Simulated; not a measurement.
The numbers below are computed, except where a source is named.
Q: The table gives one normalised radial function P(r) = r R(r) of Fl+ in [Rn] 5f14 6d10 7s2 7p(up 0.5, down 0.5) (r in bohr). Code: a radial shooting solver on a logarithmic mesh with Libxc functionals. Model: scalar-relativistic Kohn-Sham, LDA (Slater exchange, Perdew-Wang correlation), spin-polarised, spherical densities, finite nucleus; Fermi nuclear charge, rms radius 6.1 fm (estimated from 0.836 A^(1/3) + 0.57 fm).

r,P
0.001349,0.0109
0.001858,0.0174
0.002559,0.0278
0.003524,0.0438
0.004852,0.0677
0.006629,0.1009
0.009129,0.1459
0.01257,0.1976
0.01731,0.2412
0.02384,0.2458
0.03283,0.1681
0.04522,-0.0162
0.06227,-0.2464
0.08575,-0.3309
0.1181,-0.0778
0.1626,0.3568
0.224,0.3855
0.3084,-0.2295
0.4247,-0.6508
0.5849,-0.0513
0.8055,0.9077
1.1,1.1322
1.515,0.6808
2.087,0.2256
2.874,0.0396
3.958,0.0032
5.451,0.0001
7.506,0.0000
10.34,0.0000

Which n and l does it have? It may be an empty orbital.

A: n = 6, l = 1: the number of nodes gives n - l - 1 = 4, the rise at small r (about r^(l+1), flatter next to the nucleus through relativity) gives l, and the extent must fit the shell. The curve is that of 6p. 6p: eigenvalue -85.131 eV, 4 radial nodes at r = 0.0442, 0.125, 0.279, 0.594 bohr, <r> = 1.10 bohr, 90 % of the charge inside 1.57 bohr.

Timing: the calculation behind this took 0.4 s of wall time on one thread (processor not recorded).
